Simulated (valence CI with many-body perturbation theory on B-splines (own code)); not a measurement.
# Sg¹⁰⁰⁺: electric-dipole lines

Method: configuration interaction combined with many-body perturbation theory (CI+MBPT): four valence electrons over a frozen Dirac-Fock core [He], radial functions for each j: 11 s, 11 p, 10 d, 8 f, 5 g, 2 h, with the one-electron correlation potential Σ1 (screened to all orders), the two-electron term Σ2, the three-electron term Σ3, Breit, model QED; selected single and double excitations, second order for the rest, scaled by the run's own slope (own B-spline code, finite nucleus).

The last digits are not significant, and no measured levels were compared; by estimate large intervals hold to a few tenths of a per cent, small ones and those within an open d or f shell to about a per cent. Among the levels kept, up to 1400 cm⁻¹ of a level comes from second order outside the variational space, and about a tenth of that is noise between levels of different J, which matters for small intervals.

Lines 51 to 100 of 600 in falling wavelength, among levels below 308880 × 10³ cm⁻¹, chosen from the strongest by gf and those to the six lowest levels. Wavelengths and rates use the calculated energies. Electric multipoles are in the length gauge, E1 and E2 with the static RPA response of the core. Weak lines are less certain than strong ones. Lines between different terms over intervals too small for the method are left out, as are lines whose strength nearly cancels. The highest levels of a list are the least certain.

Levels are named by their leading jj configuration (3d3/2^4 stands for four electrons in 3d with j = 3/2), which in mixed levels can hold well under half, so a name can repeat and another be missing. Letters in brackets count levels of one name in rising energy.

```csv
λ vac (Å),Upper,Lower,A (s⁻¹),S (a.u.)
18.94,(2s 2p1/2 2p3/2 3d5/2) J=3 [b],(2s 2p1/2 2p3/2 3p3/2) J=2 [b],4.54e+11,1.07e-02
18.82,(2s 2p1/2 2p3/2 3d5/2) J=2 [b],(2s 2p1/2 2p3/2 3p3/2) J=2 [b],2.53e+11,4.16e-03
18.79,(2s 2p1/2 2p3/2 3d5/2) J=2 [a],(2s 2p1/2 2p3/2 3p3/2) J=1 [a],6.69e+11,1.09e-02
18.79,(2p1/2^2 2p3/2 3p3/2) J=3,(2s 2p1/2 2p3/2 3p3/2) J=2 [a],2.29e+11,5.25e-03
18.68,(2p1/2^2 2p3/2 3d3/2) J=3,(2s 2p1/2 2p3/2 3d3/2) J=4,1.43e+11,3.23e-03
18.57,(2s 2p1/2 2p3/2 3d5/2) J=1 [b],(2s 2p1/2 2p3/2 3p3/2) J=1 [b],8.16e+11,7.74e-03
18.50,(2s^2 2p3/2 3d5/2) J=2,(2s^2 2p3/2 3p3/2) J=1,7.55e+11,1.18e-02
18.49,(2s 2p1/2 2p3/2 3d5/2) J=3 [d],(2s 2p1/2 2p3/2 3p3/2) J=3 [c],1.30e+11,2.83e-03
18.48,(2s 2p1/2 2p3/2 3d5/2) J=2 [c],(2s 2p1/2 2p3/2 3p3/2) J=2 [c],1.74e+11,2.72e-03
18.30,(2p1/2^2 2p3/2 3p3/2) J=2,(2s 2p1/2 2p3/2 3p3/2) J=3 [b],2.10e+11,3.17e-03
18.25,(2p1/2^2 2p3/2 3p1/2) J=2,(2s 2p1/2 2p3/2 3p1/2) J=3,1.79e+11,2.69e-03
18.23,(2s 2p1/2 2p3/2 3d5/2) J=3 [a],(2s 2p1/2 2p3/2 3p3/2) J=3 [a],1.59e+11,3.32e-03
18.14,(2s 2p1/2 2p3/2 3d5/2) J=4 [b],(2s 2p1/2 2p3/2 3p3/2) J=4,2.93e+11,7.76e-03
18.11,(2s 2p1/2 2p3/2 3d5/2) J=2 [b],(2s 2p1/2 2p3/2 3p3/2) J=2 [a],2.53e+11,3.70e-03
18.10,(2s 2p1/2^2 2p3/2) J=1,(2s^2 2p1/2 2p3/2) J=2,1.21e+11,1.06e-03
18.05,(2s 2p1/2 2p3/2 3d5/2) J=3 [b],(2s 2p1/2 2p3/2 3p3/2) J=4,1.38e+11,2.80e-03
17.90,(2s 2p1/2 2p3/2 3d5/2) J=1 [b],(2s 2p1/2 2p3/2 3p3/2) J=2 [b],3.14e+11,2.67e-03
17.88,(2s^2 2p3/2 3d5/2) J=3,(2s^2 2p3/2 3p3/2) J=3,2.56e+11,5.07e-03
17.85,(2p1/2^2 2p3/2 3p3/2) J=2,(2s 2p1/2 2p3/2 3p3/2) J=2 [b],2.39e+11,3.35e-03
17.79,(2s 2p1/2^2 2p3/2) J=1,(2s^2 2p1/2 2p3/2) J=1,2.53e+10,2.11e-04
17.73,(2s 2p1/2 2p3/2 3d5/2) J=1 [a],(2s 2p1/2 2p3/2 3p3/2) J=1 [a],5.16e+11,4.26e-03
17.29,(2s^2 2p3/2 3d5/2) J=1,(2s^2 2p3/2 3p3/2) J=1,6.71e+11,5.14e-03
16.52,(2p1/2^2 2p3/2^2) J=2,(2s 2p1/2 2p3/2^2) J=3,2.15e+11,2.39e-03
11.85,(2s^2 2p1/2 4d3/2) J=1,(2s^2 2p1/2 4p1/2) J=0,9.78e+12,2.41e-02
11.69,(2s 2p1/2^2 4d3/2) J=1,(2s 2p1/2^2 4p1/2) J=1,5.17e+12,1.22e-02
11.68,(2s 2p1/2^2 4d3/2) J=2,(2s 2p1/2^2 4p1/2) J=1,1.53e+13,6.02e-02
11.68,(2s 2p1/2^2 4d3/2) J=1,(2s 2p1/2^2 4p1/2) J=0,1.03e+13,2.43e-02
11.64,(2s^2 2p1/2 4d3/2) J=2,(2s^2 2p1/2 4p1/2) J=1,1.53e+13,5.94e-02
11.61,(2s 2p1/2^2 4p3/2) J=1,(2s 2p1/2^2 4s) J=0,1.19e+13,2.76e-02
11.52,(2s^2 2p1/2 4d3/2) J=1,(2s^2 2p1/2 4p1/2) J=1,5.34e+12,1.21e-02
11.45,(2s^2 2p1/2 4p3/2) J=1,(2s^2 2p1/2 4s) J=1,6.20e+12,1.38e-02
11.44,(2s^2 2p1/2 4p3/2) J=2,(2s^2 2p1/2 4s) J=1,1.85e+13,6.82e-02
11.42,(2s^2 2p1/2 4p3/2) J=1,(2s^2 2p1/2 4s) J=0,1.24e+13,2.74e-02
11.42,(2s 2p1/2^2 4p3/2) J=2,(2s 2p1/2^2 4s) J=1,1.84e+13,6.78e-02
11.38,(2s 2p1/2^2 4p3/2) J=1,(2s 2p1/2^2 4s) J=1,6.28e+12,1.37e-02
4.977,(2s 2p1/2 2p3/2 3p3/2) J=3 [b],(2s 2p1/2 2p3/2 3s) J=2 [c],5.16e+12,2.20e-03
4.963,(2s 2p1/2 2p3/2 3d3/2) J=1 [c],(2s 2p1/2 2p3/2 3p1/2) J=1 [c],6.87e+12,1.24e-03
4.961,(2s 2p1/2 2p3/2 3p3/2) J=1 [b],(2s 2p1/2 2p3/2 3s) J=2 [c],7.00e+12,1.27e-03
4.940,(2s 2p1/2 2p3/2 3d3/2) J=3 [b],(2s 2p1/2 2p3/2 3p1/2) J=2 [b],2.45e+13,1.02e-02
4.935,(2s^2 2p1/2 3d3/2) J=1,(2s^2 2p1/2 3p1/2) J=0,3.09e+13,5.50e-03
4.932,(2s 2p1/2 2p3/2 3d3/2) J=2 [d],(2s 2p1/2 2p3/2 3p1/2) J=1 [c],3.20e+13,9.47e-03
4.931,(2s 2p1/2 2p3/2 3d3/2) J=1 [d],(2s 2p1/2 2p3/2 3p1/2) J=1 [c],2.35e+13,4.16e-03
4.918,(2s 2p1/2 2p3/2 3d3/2) J=2 [b],(2s 2p1/2 2p3/2 3p1/2) J=2 [b],3.00e+13,8.80e-03
4.906,(2s 2p1/2 2p3/2 3d3/2) J=0 [b],(2s 2p1/2 2p3/2 3p1/2) J=1 [c],3.08e+13,1.79e-03
4.883,(2s 2p1/2 2p3/2 3d3/2) J=1 [b],(2s 2p1/2 2p3/2 3p1/2) J=2 [b],3.71e+13,6.41e-03
4.831,(2s 2p1/2 2p3/2 3d3/2) J=3 [a],(2s 2p1/2 2p3/2 3p1/2) J=3,5.31e+12,2.07e-03
4.830,(2s^2 2p3/2 3d3/2) J=2,(2s^2 2p3/2 3p1/2) J=1,2.47e+13,6.86e-03
4.827,(2s^2 2p3/2 3d3/2) J=2,(2s^2 2p3/2 3p1/2) J=2,2.44e+13,6.79e-03
4.827,(2s 2p1/2^2 3d3/2) J=1,(2s 2p1/2^2 3p1/2) J=0,3.41e+13,5.67e-03
4.826,(2s 2p1/2 2p3/2 3d5/2) J=3 [a],(2p1/2^2 2p3/2 3s) J=2,7.25e+12,2.82e-03
```

Run time: the run behind this took 2.3 min on one thread of Intel Xeon Platinum 8259CL (Skylake/Cascade Lake). The host was shared, so the time is rough.
